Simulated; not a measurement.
Species: Lu+. Configuration: [Xe] 4f14 6s2 (the NIST ground configuration). Method: Dirac Kohn-Sham, LDA (Slater exchange, Perdew-Wang correlation), spin-unpolarised, spherical densities, finite nucleus; Fermi nuclear charge, rms radius 5.37 fm; computed with a radial shooting solver on a logarithmic mesh with Libxc functionals.

Unscreened Slater integrals over Kohn-Sham orbitals (eV). Large and small components are both included. Empty in this configuration: 5d3/2.

integral           value
F0(6s1/2,6s1/2)   7.5701
F0(6s1/2,4f7/2)   9.8812
G3(6s1/2,4f7/2)  0.34901
F0(6s1/2,4f5/2)   9.8928
G3(6s1/2,4f5/2)  0.33743
F0(6s1/2,5p3/2)   9.3624
G1(6s1/2,5p3/2)  0.83413
F0(6s1/2,5d3/2)   8.5547
G2(6s1/2,5d3/2)   2.8316
F0(4f7/2,4f7/2)   35.090
F2(4f7/2,4f7/2)   16.391
F4(4f7/2,4f7/2)   10.230
F6(4f7/2,4f7/2)   7.3448
F0(4f7/2,4f5/2)   35.431
F2(4f7/2,4f5/2)   16.570
F4(4f7/2,4f5/2)   10.346
G2(4f7/2,4f5/2)   16.518
G4(4f7/2,4f5/2)   10.315
G6(4f7/2,4f5/2)   7.4071
F0(4f7/2,5p3/2)   20.962
F2(4f7/2,5p3/2)   6.8254
G2(4f7/2,5p3/2)   3.4550
G4(4f7/2,5p3/2)   2.6621
F0(4f7/2,5d3/2)   14.147
F2(4f7/2,5d3/2)   3.1171
G3(4f7/2,5d3/2)   1.1745
G5(4f7/2,5d3/2)  0.87769
F0(4f5/2,4f5/2)   35.780
F2(4f5/2,4f5/2)   16.757
F4(4f5/2,4f5/2)   10.467
F0(4f5/2,5p3/2)   21.040
F2(4f5/2,5p3/2)   6.7512
G2(4f5/2,5p3/2)   3.3389
G4(4f5/2,5p3/2)   2.5869
F0(4f5/2,5d3/2)   14.174
F2(4f5/2,5d3/2)   3.0569
G1(4f5/2,5d3/2)   1.4475
G3(4f5/2,5d3/2)   1.1240
F0(5p3/2,5p3/2)   17.272
F2(5p3/2,5p3/2)   9.2541
F0(5p3/2,5d3/2)   12.910
F2(5p3/2,5d3/2)   5.8997
G1(5p3/2,5d3/2)   6.8598
G3(5p3/2,5d3/2)   4.1653
F0(5d3/2,5d3/2)   10.740
F2(5d3/2,5d3/2)   5.3749

The calculation behind this needed 0.21 s of wall time on one thread (processor not recorded).
